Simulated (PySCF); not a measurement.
## Computed properties of Ga(H)2(OH)(OH2) (GaH5O2), SMILES O.[OH][GaH2] (of its parts, which are bonded in the computed structure), neutral, multiplicity 1

Ga(H)2(OH)(OH2) (GaH5O2), SMILES O.[OH][GaH2] (of its parts, which are bonded in the computed structure), neutral, multiplicity 1. The structure is a stationary point at B3LYP-D3(BJ)/def2-SVP. The values are those of a single conformer. All values are computed for the isolated molecule unless a solvent is named; none is compared with measurement here.

**Structure.** All 18 harmonic modes at B3LYP-D3(BJ)/def2-SVP (PySCF) are real, so it is a minimum.

**Vibrations.** The strongest infrared lines (harmonic, unscaled, degenerate partners summed) lie at 914 cm⁻¹ (274 km/mol, H 93 %), 3371 cm⁻¹ (269 km/mol, H 95 %), 1964 cm⁻¹ (240 km/mol, H 98 %). The softest mode is at 219 cm⁻¹ and the zero-point energy is 33.0 kcal/mol.

**Electronic structure.** HF/def2-TZVPD (PySCF) places the frontier levels at -11.30 and 1.32 eV, a gap of 12.62 eV, and gives a dipole moment of 1.44 D and a mean polarisability of 39.4 bohr³.

**Excitations.** TDA-CAM-B3LYP/def2-SVPD (PySCF) has S1 at 6.63 eV (187 nm, f = 0.005, weak); the most intense of the 10 singlets computed lies at 8.47 eV (f = 0.14). T1 (TDA) is at 6.18 eV, 0.45 eV under S1. No vertical singlet excitation falls in the visible range (under 3.1 eV).

**NMR.** GIAO shifts at PBE0/pcSseg-1 (PySCF) (non-relativistic, atoms alike by connectivity averaged): ¹H from 1.9 to 5.1 ppm against TMS.
